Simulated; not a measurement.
`[OH][Zr]([OH])([OH])[Cl]` and `C[Se][Zr]([OH])([OH])[OH]` differ in one atom or group.

PBE0-D4/def2-TZVP geometries, multiplicity 1. Each molecule was computed in one conformer, which needn't be the lowest.

Elements past krypton have def2 core potentials. Scalar relativity is left out up to krypton.

| property | `[OH][Zr]([OH])([OH])[Cl]` |
| --- | --- |
| HOMO energy (ωB97M-V/def2-TZVPP) / eV | -10.86 |
| HOMO–LUMO gap (PBE0/def2-TZVPP) / eV | 8.32 |
| HOMO–LUMO gap (ωB97M-V/def2-TZVPP) / eV | 11.45 |
| ideal-gas entropy at 298 K and 1 bar (rigid rotor, harmonic PBE0-D4/def2-TZVP) / J/(mol·K) | 398 |
| LUMO energy (PBE/def2-TZVPP) / eV | -1.04 |
| size of the dipole moment (PBE/def2-TZVPP) / D | 3.72 |

What does the change do to each property? (Estimate.)

Computed: 
```tsv
property	`C[Se][Zr]([OH])([OH])[OH]`	shift
HOMO energy (ωB97M-V/def2-TZVPP) / eV	-8.19	2.67
HOMO–LUMO gap (PBE0/def2-TZVPP) / eV	5.50	-2.82
HOMO–LUMO gap (ωB97M-V/def2-TZVPP) / eV	8.83	-2.62
ideal-gas entropy at 298 K and 1 bar (rigid rotor, harmonic PBE0-D4/def2-TZVP) / J/(mol·K)	482	84
LUMO energy (PBE/def2-TZVPP) / eV	-1.44	-0.40
size of the dipole moment (PBE/def2-TZVPP) / D	3.11	-0.61
```

With PBE0 the HOMO rises by 2.48 eV and the LUMO falls by 0.33 eV, so the gap narrows by about 2.81 eV. PBE moves the HOMO by 2.14 eV and ωB97M-V by 2.67 eV. The zero-point energy changes by 96.6 kJ/mol with +12 modes. Dipoles are sizes alone; their direction can turn. Modes under 60 cm⁻¹, often nearly free rotors, make the harmonic entropy too high.

Spin–orbit coupling is left out; it splits and shifts lone-pair levels of the heavy atoms by tenths of an eV.

Positive LUMOs are unbound, so they and the gaps depend on the basis.

Wall times of runs on species here (8 to 12 atoms): PBE0-D4/def2-TZVPP single point (2 runs), 5 to 7 s each on 2 to 4 threads, plus one NVIDIA H100 GPU for one of the runs; PBE0-D4/def2-TZVP vibrational analysis (2 runs), 2.9 to 3.1 min each on 2 to 4 threads, plus one NVIDIA H100 GPU for one of the runs. They ran on AMD EPYC 7R13 or Arm Neoverse N1. The hosts and some GPUs were shared with other jobs. The program was a development build.
